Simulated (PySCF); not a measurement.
Method: PySCF with B3LYP-D3(BJ)/def2-TZVP // r2SCAN-D4/def2-SVP. Gas-phase values, no solvent. One relaxed conformer stands for a flexible species; it need not be the lowest. B3LYP has the VWN-RPA correlation part, as in Gaussian. 

Reference species: [W(Cl)6] (neutral, multiplicity 1).

- mean distance from the central atom to its bonded neighbours = 2.313 Å
- HOMO–LUMO gap = 3.48 eV
- HOMO = -8.92 eV
- charge on the central atom (Mulliken) = 1.09 e

After one change: the mean distance from the central atom to its bonded neighbours decreases by 0.096 Å; the HOMO–LUMO gap falls by 0.04 eV; the HOMO rises by 0.91 eV; the charge on the central atom (Mulliken) increases by 0.15 e.

**Question.** Name the change that produced these shifts. The new species is one of these.
A. [W(Cl)3(NH2)3]
B. [W(Cl)4(NH2)2]
C. [W(Cl)2(NH2)4]

**Answer.** B, [W(Cl)4(NH2)2]
